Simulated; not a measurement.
All-electron atom: Cs19+ in [Kr] (the NIST ground configuration).

All-electron calculation, scalar-relativistic Kohn-Sham, exchange-only r2SCAN, spin-polarised, spherical densities, finite nucleus; meta-GGA in the generalised Kohn-Sham scheme; Fermi nuclear charge, rms radius 4.8041 fm. Program: a radial shooting solver on a logarithmic mesh with Libxc functionals.

Energy parts (eV):
| part | energy |
|---|---|
| total | -207915.50 |
| kinetic | 219348.56 |
| electron-nucleus | -484907.30 |
| Hartree | 62340.13 |
| exchange | -4696.89 |

Orbitals (lengths in bohr, moments of r in powers of bohr; <r^-3> diverges for s and p1/2):
orbital  occ.  eigenvalue (eV)  <r^-3>  <1/r>      <r>
1s          2        -36367.36       -  59.39  0.02611
2s          2        -6149.231       -  13.67   0.1120
2p          6        -5566.187    6596  13.01  0.09813
3s          2        -1663.921       -  4.973   0.2963
3p          6        -1474.619    1314  4.719   0.2939
3d         10        -1199.924   181.3  4.472   0.2697
4s          2        -654.3576       -  2.198   0.6438
4p          6        -587.4839   334.9  2.076   0.6662

The highest occupied level is 4p at -587.48 eV. The electron density at the nucleus is 3.066e+05 e/bohr^3 (large components only).

Timing: the run behind this took 0.19 s on one thread (processor not recorded).
